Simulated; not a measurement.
AlH4 (SMILES [AlH4-]), charge -1, multiplicity 1, relaxed at each level with the program; harmonic frequencies from differences of analytic forces, average atomic masses, frozen cores.

**Question.** Give the equilibrium geometry, the harmonic frequencies and the zero-point energy at PBE0/def2-TZVPP.

**Answer.** 
(charge -1, multiplicity 1):
```xyz
5

Al     0.000     0.000     0.000
H      0.630     1.230    -0.893
H     -1.129     0.597     1.037
H      1.202    -0.727     0.856
H     -0.703    -1.100    -1.001
```
Frequencies (cm⁻¹): 752, 752, 765, 765, 765, 1645, 1645, 1645, 1722. Zero-point energy 14.95 kcal/mol.

**Question.** Give the equilibrium geometry, the harmonic frequencies and the zero-point energy at CCSD(T)/cc-pV(T+d)Z.

**Answer.** 
(charge -1, multiplicity 1):
| atom | x (Å) | y (Å) | z (Å) |
|---|---|---|---|
| Al | 0.0000 | 0.0000 | 0.0000 |
| H | 0.6293 | 1.2289 | -0.8917 |
| H | -1.1276 | 0.5967 | 1.0364 |
| H | 1.2006 | -0.7266 | 0.8556 |
| H | -0.7023 | -1.0990 | -1.0003 |
Frequencies (cm⁻¹): 766, 766, 788, 788, 788, 1655, 1655, 1655, 1737. Zero-point energy 15.15 kcal/mol.
